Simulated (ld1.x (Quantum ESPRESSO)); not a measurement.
PBEsol PAW dataset for S (Z = 16), non-relativistic all-electron reference.

The input file (ld1.x (Quantum ESPRESSO) 7.5):

```
&input
   title='S', zed=16., rel=0, dft='PBESOL', iswitch=3,
   config='[Ne] 3s2 3p3 3d-2',
   nld=3, rlderiv=1.95, eminld=-4.0, emaxld=5.0, deld=0.02
 /
 &inputp
   pseudotype=3, lpaw=.true., tm=.true., lloc=-2, rcloc=1.70,
   nlcc=.false.,
   which_augfun='BG', rmatch_augfun=1.15,
   file_pseudopw='S.UPF', file_wfcaegen='ae.wfc', file_wfcncgen='nc.wfc', file_beta='beta', file_chi='chi', file_wfcusgen='us.wfc'
 /
6
3S  1  0   2.00   0.00  1.30  1.45  0.0
3S  1  0   0.00  -0.90  1.30  1.45  0.0
3P  2  1   3.00   0.00  1.30  1.80  0.0
3P  2  1   0.00  -0.65  1.30  1.80  0.0
3D  3  2  -2.00  -0.15  1.50  1.80  0.0
3D  3  2  -2.00   1.00  1.50  1.80  0.0
 &test
   configts(1)='3s2 3p3'
 /
```

Command:

```bash
ld1.x < S.in > S.out
```

The program printed (shortened: banner, matrices, multipoles, cross overlaps and the repeated all-electron block are left out):

```
[... start of the log left out ...]
     [... 1 repeated lines left out ...]
     WARNING: using Bloechl style augmentation functions is not a good idea, as analytical overlap are not implemented in pwscf: use BESSEL or GAUSS instead.
     [... 1 repeated lines left out ...]
     WARNING: using Bloechl style augmentation functions is not a good idea, as analytical overlap are not implemented in pwscf: use BESSEL or GAUSS instead.
     [... 1 repeated lines left out ...]
     WARNING: using Bloechl style augmentation functions is not a good idea, as analytical overlap are not implemented in pwscf: use BESSEL or GAUSS instead.
     [... 1 repeated lines left out ...]
     WARNING: using Bloechl style augmentation functions is not a good idea, as analytical overlap are not implemented in pwscf: use BESSEL or GAUSS instead.
     [... 1 repeated lines left out ...]
     WARNING: using Bloechl style augmentation functions is not a good idea, as analytical overlap are not implemented in pwscf: use BESSEL or GAUSS instead.
     [... 1 repeated lines left out ...]
     WARNING: using Bloechl style augmentation functions is not a good idea, as analytical overlap are not implemented in pwscf: use BESSEL or GAUSS instead.
     [... 1 repeated lines left out ...]
     WARNING: using Bloechl style augmentation functions is not a good idea, as analytical overlap are not implemented in pwscf: use BESSEL or GAUSS instead.
     [... 1 repeated lines left out ...]
     WARNING: using Bloechl style augmentation functions is not a good idea, as analytical overlap are not implemented in pwscf: use BESSEL or GAUSS instead.
     [... 1 repeated lines left out ...]
     WARNING: using Bloechl style augmentation functions is not a good idea, as analytical overlap are not implemented in pwscf: use BESSEL or GAUSS instead.
     [... 1 repeated lines left out ...]
     WARNING: using Bloechl style augmentation functions is not a good idea, as analytical overlap are not implemented in pwscf: use BESSEL or GAUSS instead.
     [... 1 repeated lines left out ...]
     WARNING: using Bloechl style augmentation functions is not a good idea, as analytical overlap are not implemented in pwscf: use BESSEL or GAUSS instead.
     [... 1 repeated lines left out ...]
     WARNING: using Bloechl style augmentation functions is not a good idea, as analytical overlap are not implemented in pwscf: use BESSEL or GAUSS instead.
     [... 1 repeated lines left out ...]
     WARNING: using Bloechl style augmentation functions is not a good idea, as analytical overlap are not implemented in pwscf: use BESSEL or GAUSS instead.
     [... 1 repeated lines left out ...]
     WARNING: using Bloechl style augmentation functions is not a good idea, as analytical overlap are not implemented in pwscf: use BESSEL or GAUSS instead.
     Gaussians generated with zeta:    23.924858

 %%%%%%%%%%%%%%%%%%%%%%%%%%%%%%%%%%%%%%%%%%%%%%%%%%%%%%%%%%%%%%%%%%%%%%%%%%%%%%
     Error in routine new_paw_hamiltonian (1):
     negative rho
 %%%%%%%%%%%%%%%%%%%%%%%%%%%%%%%%%%%%%%%%%%%%%%%%%%%%%%%%%%%%%%%%%%%%%%%%%%%%%%

     stopping ...
```

The run stopped because the spherical valence density built from the smooth waves and the augmentation charge turned negative at some radius.

The run took about 0.19 s on one core of a shared server CPU.
